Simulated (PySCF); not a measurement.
Input for PySCF:
```python
from pyscf import gto, scf, dft, solvent

mol = gto.M(
    atom='''
C    -2.45674481   -1.47505789    0.84347949
C    -1.51316310   -0.86388992    0.41936985
Si   -0.06108141    0.08291762   -0.21227129
F    -0.47326010    0.68033470   -1.65175945
Cl    0.39780545    1.63820608    0.97559583
C     1.38441717   -1.03188801   -0.48003718
C     2.33186306   -1.75269539   -0.64290127
H    -3.28689928   -2.00918283    1.20714635
H     3.16045338   -2.38299228   -0.79410772
''',
    basis='6-31g',
    verbose=4,
)

mf = dft.RKS(mol)
mf.xc = 'm062x'
mf.kernel()
```

**Question.** What is the computed nuclear repulsion energy (M062X/6-31G run with PySCF)?

**Answer.** 375.1183 Eh

**Question.** What is the computed number of basis functions (M062X/6-31G)?

**Answer.** 75

**Question.** What is the computed total energy (M062X/6-31G)?

**Answer.** -1002.8450 Eh

**Question.** Give the Mulliken (on the basis functions themselves) charges in atom order at the level M062X/6-31G.

**Answer.** C1 -0.28, C2 -0.21, Si3 1.09, F4 -0.43, Cl5 -0.21, C6 -0.21, C7 -0.28, H8 0.27, H9 0.27

**Question.** What dipole moment does M062X/6-31G give?

**Answer.** 3.42 D

**Question.** What is the computed HOMO-LUMO gap (M062X/6-31G)?

**Answer.** 9.81 eV
